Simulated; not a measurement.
The nuclear charge of the berkelium ion Bk+ is varied continuously with 96 electrons held in [Rn] 5f9 7s1. Calculated with a radial shooting solver on a logarithmic mesh with Libxc functionals: scalar-relativistic Kohn-Sham, PBE, spin-polarised, spherical densities, finite nucleus; open shells are filled with parallel spins first (spin-orbit coupling, left out, can overturn this in heavy ions); Fermi nuclear charge, rms radius 5.82 fm (estimated from 0.836 A^(1/3) + 0.57 fm). By the Hellmann-Feynman theorem dE/dZ = E(electron-nucleus)/Z, the electronic potential at the nucleus (averaged over a nucleus of fixed radius). The scalar-relativistic energy here is not variational (the density holds large components alone), so the two differ by a part that grows with Z.

Z	E (hartree)	E(electron-nucleus)/Z (hartree)	HOMO	e(HOMO) (eV)	<r> HOMO (bohr)
96.5	-31621.7459	-836.603	5f	-2.562	1.365
96.75	-31834.3897	-840.410	5f	-5.341	1.305
97	-32048.0188	-844.223	5f	-8.374	1.261
97.25	-32262.6358	-848.046	7s	-11.509	3.461
97.5	-32478.2433	-851.879	7s	-13.462	3.350
97.75	-32694.8443	-855.723	7s	-15.498	3.250
98	-32912.4422	-859.579	7s	-17.615	3.159

The central difference of E at Z = 97 is -856.492 hartree, to compare with the third column; the second derivative is -15.8 hartree.

Run times: 7 timed runs behind this needed 0.33 to 0.35 s of wall time each (median 0.34 s), on one thread (processor not recorded).
